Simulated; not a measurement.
The erbium ion Er51+, 17 electrons, occupied as [Ne] 3s2 3p5. Method: scalar-relativistic Kohn-Sham, PBE, spin-unpolarised, spherical densities, point nucleus; computed with a radial shooting solver on a logarithmic mesh with Libxc functionals.

Normalised radial functions P(r) = r R(r), r in bohr:

| r | 1s | 2s | 3s |
|---|---|---|---|
| 0.001952 | 2.5366 | 0.9072 | 0.4581 |
| 0.002422 | 2.9636 | 1.0553 | 0.5325 |
| 0.003006 | 3.4358 | 1.2161 | 0.6130 |
| 0.003731 | 3.9455 | 1.3849 | 0.6971 |
| 0.00463 | 4.4776 | 1.5533 | 0.7802 |
| 0.005747 | 5.0075 | 1.7077 | 0.8552 |
| 0.007132 | 5.4992 | 1.8284 | 0.9115 |
| 0.008852 | 5.9047 | 1.8883 | 0.9347 |
| 0.01099 | 6.1655 | 1.8526 | 0.9062 |
| 0.01363 | 6.2189 | 1.6811 | 0.8048 |
| 0.01692 | 6.0096 | 1.3332 | 0.6095 |
| 0.021 | 5.5072 | 0.7786 | 0.3059 |
| 0.02607 | 4.7259 | 0.0126 | -0.1037 |
| 0.03235 | 3.7388 | -0.9239 | -0.5865 |
| 0.04015 | 2.6749 | -1.9283 | -1.0664 |
| 0.04983 | 1.6898 | -2.8342 | -1.4189 |
| 0.06185 | 0.9150 | -3.4403 | -1.4876 |
| 0.07737 | 0.3958 | -3.5721 | -1.1129 |
| 0.09603 | 0.1386 | -3.1706 | -0.2884 |
| 0.1192 | 0.0361 | -2.3815 | 0.8320 |
| 0.1479 | 0.0065 | -1.4763 | 1.8943 |
| 0.1836 | 0.0008 | -0.7287 | 2.4827 |
| 0.2278 | 0.0000 | -0.2728 | 2.3681 |
| 0.2828 | 0.0000 | -0.0729 | 1.6982 |
| 0.3509 | 0.0000 | -0.0129 | 0.8997 |
| 0.4356 | 0.0000 | -0.0014 | 0.3367 |
| 0.5406 | 0.0000 | -0.0001 | 0.0831 |
| 0.6709 | 0.0000 | 0.0000 | 0.0124 |

1s: eigenvalue -60931 eV, 0 radial nodes, <r> = 0.0204 bohr, 90 % of the charge inside 0.0369 bohr. 2s: eigenvalue -13082.0 eV, 1 radial node at r = 0.0261 bohr, <r> = 0.0856 bohr, 90 % of the charge inside 0.132 bohr. 3s: eigenvalue -5103.7 eV, 2 radial nodes at r = 0.0248, 0.102 bohr, <r> = 0.209 bohr, 90 % of the charge inside 0.303 bohr.

The calculation behind this took 0.06 s (wall time) on one thread (processor not recorded).
